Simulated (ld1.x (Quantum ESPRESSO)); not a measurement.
## LDA (PZ) RRKJ dataset for Sm (Z = 62), scalar-relativistic all-electron reference.

```
Element                 : samarium
Generator               : ld1.x (Quantum ESPRESSO) 7.5
Type                    : norm-conserving RRKJ (Kleinman–Bylander form)
Functional              : LDA (PZ)
Relativity              : scalar-relativistic
Frozen core             : [Kr] 4d10
Valence charge          : 16
Reference configuration : 4f6 5s2 5p6 5d0 6s2 6p0
Partial waves           : 5s (bound): rc 1.90 bohr; 5p (bound): rc 2.40 bohr; 5d (bound, empty): rc 3.55 bohr; 4f (bound): rc 0.80 bohr
Local potential         : all-electron potential smoothed inside 1.30 bohr (lloc = -1)
Core correction         : a·sin(br)/r model core, default radius (core density twice the valence density)
```

Occupied shells without a wave of their own: 6s. They enter only through the test configuration that unscreens the potential, and ld1.x also counts them in the model core charge.

All-electron outer shells of the reference configuration (LDA (PZ), scalar-relativistic, ld1.x):

```json
{"shell": "4p", "level (eV)": "-246.92", "outermost node (bohr)": "0.30", "outermost maximum (bohr)": "0.56"}
{"shell": "4d", "level (eV)": "-128.67", "outermost node (bohr)": "0.28", "outermost maximum (bohr)": "0.59"}
{"shell": "5s", "level (eV)": "-43.39", "outermost node (bohr)": "0.69", "outermost maximum (bohr)": "1.27"}
{"shell": "5p", "level (eV)": "-23.32", "outermost node (bohr)": "0.74", "outermost maximum (bohr)": "1.43"}
{"shell": "6s", "level (eV)": "-3.73", "outermost node (bohr)": "1.70", "outermost maximum (bohr)": "3.62"}
{"shell": "4f", "level (eV)": "-2.66", "outermost node (bohr)": "–", "outermost maximum (bohr)": "0.61"}
{"shell": "5d", "level (eV)": "-1.84", "outermost node (bohr)": "0.84", "outermost maximum (bohr)": "2.19"}
{"shell": "6p", "level (eV)": "-1.26", "outermost node (bohr)": "2.06", "outermost maximum (bohr)": "4.94"}
```

(1) Does the generator finish with these settings?

Answers

(1) No. ld1.x (Quantum ESPRESSO) 7.5 stopped with "run_pseudo: Errors in PS-KS equation": the pseudo-atom solver did not find the valence states with the expected number of nodes, which is the usual sign of a ghost state. Before that it printed "Warning: n=2, l=0 expected 1 nodes, found 2".

Cost: the calculation behind this lasted 0.51 s of wall time on one thread (processor not recorded).
